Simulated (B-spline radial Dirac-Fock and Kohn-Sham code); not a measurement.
# Kohn-Sham estimates against Dirac-Fock for the levels of No³¹⁺

System: No³¹⁺ in the configuration 1s2 2s2 2p6 3s2 3p6 3d10 4s2 4p6 4d10 4f14 5s2 5p6 5d3.

The density-functional columns are spherical, spin-unpolarised Dirac-Kohn-Sham results without Breit or QED terms: −ε is minus the orbital energy of the initial state and ΔSCF the difference of two total energies. The reference in the last column comes from relaxed Dirac-Fock hole states (ΔSCF) with Breit and QED corrections and a finite nucleus. All numbers are from a B-spline atomic structure program, in eV; a selection of levels is shown. For the 1s level of heavy atoms much of the gap between ΔSCF and the reference is the Breit and QED part, -1066.3 eV here; for other levels the error of the functional can be larger.

```csv
level,LDA −ε,LDA ΔSCF,Dirac-Fock
1s,150292.9,151232.5,150155.0
2s,29988.2,30185.3,30186.3
2p1/2,29111.3,29369.5,29211.8
2p3/2,22631.6,22820.5,22805.6
3s,8484.0,8554.0,8628.1
3p1/2,8070.5,8146.0,8183.9
3p3/2,6534.6,6598.5,6653.3
3d3/2,5883.0,5958.0,5974.9
3d5/2,5592.0,5663.5,5688.4
4s,2926.8,2963.7,3017.2
4p1/2,2732.0,2769.4,2809.3
4p3/2,2304.8,2338.5,2380.7
4d3/2,1997.4,2031.7,2055.9
4d5/2,1921.6,1955.1,1979.9
4f5/2,1518.1,1553.6,1554.8
4f7/2,1496.3,1531.4,1533.8
5s,1305.8,1327.5,1336.2
5p1/2,1220.2,1241.5,1239.7
5p3/2,1087.4,1106.7,1107.9
5d,941.5,960.0,957.3
```

Values without a named source are computed, but for edge energies of neutral atoms, which are taken from tables.
